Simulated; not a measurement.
A nudged elastic band was laid between two geometries of AlBFH3S (7 atoms, charge 0, multiplicity 1).

These are results of an electronic-structure code, RKS CAM-B3LYP-D4/def2-SVP, not measurements.

- movable images: 7
- climbing image: yes
- spring: 5.0 eV/Å²
- optimiser: quadratic models (default)
- start path: IDPP
- force threshold: 0.03 eV/Å
- iteration limit: 60
- end points: relaxed

Image 0:

```xyz
7
Properties=species:S:1:pos:R:3
B -0.865 1.331 0.519
Al 0.091 -0.487 0.053
F -0.272 -1.882 0.891
S 1.591 -0.711 -1.509
H -0.432 2.092 1.350
H -1.879 1.686 -0.031
H 1.766 -2.029 -1.273
```

Image 8:

```xyz
7
Properties=species:S:1:pos:R:3
B -0.746 1.124 0.454
Al 0.020 -0.827 0.236
F -0.531 -2.057 1.212
S 1.535 -1.457 -1.196
H -0.252 1.929 1.205
H -1.701 1.516 -0.172
H 1.675 -0.228 -1.738
```

(1) Which bonds break or form, and what moves?

(2) What energy profile does the band end with?

(3) What is the geometry of the highest image?

(4) What are the harmonic wavenumbers there?

Answers

(1) No bond is made or broken. The dihedral F3–Al2–S4–H7 goes from 0 to 180°.

(2) The forces met the threshold. The highest image is number 4 of 0 to 8, 18.4 kJ/mol above the first end and 16.2 kJ/mol above the last; the last end lies 2.2 kJ/mol above the first. A vibrational analysis at the climbing image gives one clearly imaginary mode, 235i cm⁻¹: a first-order saddle point.

```json
{"image": "0", "path coordinate (Å)": "0.00", "energy (kJ/mol)": "0.0", "dihedral F3–Al2–S4–H7 (°)": "0"}
{"image": "1", "path coordinate (Å)": "0.42", "energy (kJ/mol)": "2.4", "dihedral F3–Al2–S4–H7 (°)": "-19"}
{"image": "2", "path coordinate (Å)": "0.83", "energy (kJ/mol)": "8.7", "dihedral F3–Al2–S4–H7 (°)": "-41"}
{"image": "3", "path coordinate (Å)": "1.25", "energy (kJ/mol)": "15.4", "dihedral F3–Al2–S4–H7 (°)": "-65"}
{"image": "4", "path coordinate (Å)": "1.67", "energy (kJ/mol)": "18.4", "dihedral F3–Al2–S4–H7 (°)": "-91"}
{"image": "5", "path coordinate (Å)": "2.09", "energy (kJ/mol)": "15.2", "dihedral F3–Al2–S4–H7 (°)": "-119"}
{"image": "6", "path coordinate (Å)": "2.51", "energy (kJ/mol)": "7.7", "dihedral F3–Al2–S4–H7 (°)": "-146"}
{"image": "7", "path coordinate (Å)": "2.93", "energy (kJ/mol)": "2.7", "dihedral F3–Al2–S4–H7 (°)": "-171"}
{"image": "8", "path coordinate (Å)": "3.35", "energy (kJ/mol)": "2.2", "dihedral F3–Al2–S4–H7 (°)": "180"}
```

(3) 
```xyz
7
Properties=species:S:1:pos:R:3
B -0.497 1.324 0.563
Al -0.278 -0.678 -0.026
F -0.982 -1.884 0.880
S 0.862 -1.293 -1.803
H 0.307 1.877 1.275
H -1.411 2.014 0.183
H 1.998 -1.362 -1.073
```

(4) 235i, 119, 178, 196, 209, 433, 511, 600, 630, 839, 885, 1156, 2582, 2671, 2695 cm⁻¹.

Run time: 120 s on 2 threads of Arm Neoverse V2, on a shared host, peak memory 0.17 GiB.
